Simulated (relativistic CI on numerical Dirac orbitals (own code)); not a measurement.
# Fr XX: computed level list

Calculated at this level of theory: Dirac-Coulomb-Breit CI, KLI orbitals optimised for each configuration, model QED, unscaled Slater integrals (own radial code, finite nucleus).

Configuration list (outside the closed core [Kr] 4d10 4f14): 5s2.5p6, 5s2.5p5.5d, 5s.5p6.5d, 5s2.5p5.5f, 5s.5p6.5f, 5s2.5p5.5g, 5s2.5p5.6s, 5s.5p6.5g, 5s2.5p5.6p, 5p6.5d2, 5p5.5d3, 5p5.5d2.5f, 5p5.5d2.5g, 5p5.5d2.6s. Double excitations out of closed p, d and f shells are left out; levels of such configurations are missing from the list, as are those of other unlisted configurations, and high levels can miss mixing partners. These lack a partner that the ground configuration has and come out too high: 5s2.5p5.6p.

```csv
No.,Configuration,Term,J,E (eV),%,Lifetime (s),jj configuration (%)
1,5s2.5p6,1S,0,0.000,100,,closed (100)
2,5s2.5p5.5d,3P°,0,80.389,100,,5p3/2^3 5d3/2 (100)
3,5s2.5p5.5d,3P°,1,82.603,77,2.54e-09,5p3/2^3 5d3/2 (90)
4,5s2.5p5.5d,3F°,3,84.451,59,6.78e-02,5p3/2^3 5d3/2 (99)
5,5s2.5p5.5d,3D°,2,85.156,54,8.50e-03,5p3/2^3 5d3/2 (98)
6,5s2.5p5.5d,3F°,4,89.624,100,1.16e-03,5p3/2^3 5d5/2 (100)
7,5s2.5p5.5d,1D°,2,91.052,49,2.17e-04,5p3/2^3 5d5/2 (97)
8,5s2.5p5.5d,3D°,3,93.989,68,2.53e-04,5p3/2^3 5d5/2 (99)
9,5s2.5p5.5d,3D°,1,102.806,48,2.52e-12,5p3/2^3 5d5/2 (82)
10,5s2.5p5.5d,3F°,2,126.176,71,1.34e-06,5p1/2 5p3/2^4 5d3/2 (100)
11,5s2.5p5.5d,3P°,2,133.864,42,1.34e-06,5p1/2 5p3/2^4 5d5/2 (99)
12,5s2.5p5.5d,3F°,3,135.022,40,1.22e-06,5p1/2 5p3/2^4 5d5/2 (100)
13,5s2.5p5.5d,1P°,1,138.100,63,7.07e-13,5p1/2 5p3/2^4 5d3/2 (91)
14,5s2.5p5.6s,3P°,2,182.147,100,5.76e-08,5p3/2^3 6s (100)
15,5s.5p6.5d,3D,1,182.921,64,1.16e-11,5s 5d3/2 (64)
16,5s2.5p5.6s,1P°,1,183.256,65,2.16e-12,5p3/2^3 6s (100)
17,5s.5p6.5d,3D,2,185.458,63,6.82e-12,5s 5d3/2 (55)
18,5s.5p6.5d,3D,3,190.799,58,5.89e-12,5s 5d5/2 (58)
19,5s2.5p5.5f,3G,4,195.976,58,2.12e-12,5p3/2^3 5f5/2 (99)
20,5s2.5p5.5f,3G,5,196.126,100,2.34e-12,5p3/2^3 5f7/2 (100)
21,5s2.5p5.5f,1F,3,197.654,39,2.03e-12,5p3/2^3 5f5/2 (93)
22,5s.5p6.5d,1D,2,197.690,63,1.85e-12,5s 5d3/2 (44)
23,5s2.5p5.5f,3F,4,199.416,67,2.28e-12,5p3/2^3 5f7/2 (99)
24,5s2.5p5.5f,3D,1,199.642,64,9.24e-13,5p3/2^3 5f5/2 (64)
25,5s2.5p5.5f,3F,2,200.508,45,2.33e-12,5p3/2^3 5f5/2 (60)
26,5s.5p6.5d,3D,3,202.142,40,1.24e-12,5p3/2^3 5f7/2 (57)
27,5s2.5p5.5f,1D,2,203.657,31,1.21e-12,5p3/2^3 5f7/2 (57)
28,5s2.5p5.6p,3P,1,206.473,47,3.25e-12,5p3/2^3 6p1/2 (99)
29,5s2.5p5.6p,3D,2,207.022,51,3.20e-12,5p3/2^3 6p1/2 (99)
30,5s2.5p5.6p,3D,3,222.580,100,3.39e-12,5p3/2^3 6p3/2 (100)
31,5s2.5p5.6p,1P,1,222.637,56,3.54e-12,5p3/2^3 6p3/2 (99)
32,5s2.5p5.6p,3P,2,224.164,67,3.38e-12,5p3/2^3 6p3/2 (100)
33,5s2.5p5.6s,3P°,0,225.454,100,3.63e-08,5p1/2 5p3/2^4 6s (100)
34,5s2.5p5.6s,3P°,1,225.959,65,5.86e-12,5p1/2 5p3/2^4 6s (100)
35,5s2.5p5.6p,1S,0,227.089,59,4.08e-12,5p3/2^3 6p3/2 (99)
36,5s2.5p5.5f,3G,3,238.841,71,2.06e-12,5p1/2 5p3/2^4 5f5/2 (99)
37,5s2.5p5.5f,3G,4,240.948,38,2.34e-12,5p1/2 5p3/2^4 5f7/2 (100)
38,5s2.5p5.5f,3D,3,241.168,51,1.84e-12,5p1/2 5p3/2^4 5f7/2 (98)
39,5s2.5p5.5f,3F,2,242.057,43,2.04e-12,5p1/2 5p3/2^4 5f5/2 (99)
40,5s2.5p5.6p,3D,1,249.990,72,3.27e-12,5p1/2 5p3/2^4 6p1/2 (100)
41,5s2.5p5.6p,3P,0,253.281,59,3.69e-12,5p1/2 5p3/2^4 6p1/2 (99)
42,5s2.5p5.6p,3P,1,266.319,52,3.36e-12,5p1/2 5p3/2^4 6p3/2 (100)
43,5s2.5p5.6p,3D,2,266.626,49,3.35e-12,5p1/2 5p3/2^4 6p3/2 (100)
44,5s2.5p5.5g,3F°,2,278.242,93,3.95e-12,5p3/2^3 5g7/2 (93)
45,5s2.5p5.5g,3F°,3,279.384,75,3.99e-12,5p3/2^3 5g9/2 (56)
```

Energies count from the lowest computed level; ° marks odd parity; lifetimes are radiative, by E1, M1, E2, M2, E3 decay to levels of this space only; some are left blank where a channel outside the calculation adds to the decay or the decay crosses a small, uncertain gap. Filled j subshells are mostly left out of the jj labels.

The mean weight of the leading LS term, summed over parents, in these 45 levels is 64 %, and that of the leading jj configuration (from the same eigenvectors) 90 %, so jj coupling describes them better and the LS labels are nominal.

At this charge energies of transitions that change n are usually good to better than 1 %, and those within a shell (Δn = 0) to a few per cent.

LS names give the leading component of a level, which can be under half, so a name can repeat, a term be missing and a line seem to break the LS rules.

Timing: the calculation behind this needed 2.5 s (wall time) on one thread of AMD EPYC 7R43 (Zen 3). The host was shared with other jobs, which can slow a run.
